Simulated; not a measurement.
Reaction (hydrogenolysis of a C–Cl bond): `[OH][GeH]([Cl])[CH2]Cl` + H₂ → `[CH3][GeH]([OH])[Cl]` + HCl

Calculated with an electronic-structure code (gas phase, PBE0-D4/def2-TZVP geometries, no zero-point term in ΔE). CCSD(T)/CBS is the MP2 limit (def2-TZVPP, def2-QZVPP) plus CCSD(T) − MP2 in def2-TZVPP, frozen cores. This one scheme is used for every species. For Ge outer-core shells are correlated without core-valence functions, which leaves a few kJ/mol of doubt a bond. Scalar relativity is left out up to krypton. Each species was taken in one conformer, which may not be the lowest.

| species | CCSD(T)/CBS(def2) energy (Eh) |
| --- | --- |
| `[OH][GeH]([Cl])[CH2]Cl` | -3111.37383 |
| H₂ | -1.17544 |
| `[CH3][GeH]([OH])[Cl]` | -2652.20691 |
| HCl | -460.38127 |

Problem. Work out ΔE.

Solution. ΔE = (-2652.20691) + (-460.38127) − (-3111.37383) − (-1.17544) = -0.03891 Eh = -24.4 kcal/mol.

Largest T1 diagnostic among the species: 0.010.

From PBE to PBE0 (25 % exact exchange), in def2-TZVPP and without D4, ΔE moves by −1.6 kcal/mol. The D4 term adds +1.9 kcal/mol with B3LYP and +1.0 kcal/mol with PBE0; it sums over pairs of atoms, weighted by their polarisabilities, and B3LYP, whose exchange is more repulsive, gets the larger term.

B3LYP here is the variant with VWN-RPA as its local correlation; programs differ in this.

Wall times of runs on species here (2 to 9 atoms): CCSD(T)/def2-QZVPP single point (2 runs), 0.15 to 0.95 s each on 2 threads; CCSD(T)/def2-TZVPP single point (4 runs), 0.1 s to 5.1 min each on 2 to 4 threads. They ran on Arm Neoverse V1 or Arm Neoverse V2 (where recorded). Some hosts were shared, so the times are rough. The program was a development build.
